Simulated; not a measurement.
BF, triplet, geometry from GFN2-xTB (the spin is typed, not shown lowest).

The program was given this input:
Input:
```yaml
crystal:
  periodic: [false, false, false]
  atoms:
    - {symbol: B, position_ang: [-0.00000000, -0.00000000, -0.86212211]}
    - {symbol: F, position_ang: [0.00000000, 0.00000000, 0.47895673]}
basis:
  gaussian:
    orbitals: 6-31G
hamiltonian:
  xc: blyp
magnetization: {spin_polarized: true, initial_magnetization: 2}
```

Task: What does this run give for the number of basis functions, <S^2>, total energy?

Result: 
The number of basis functions comes out as 18 and the <S^2> comes out as 2.002. The total energy is -124.485753 Ha.
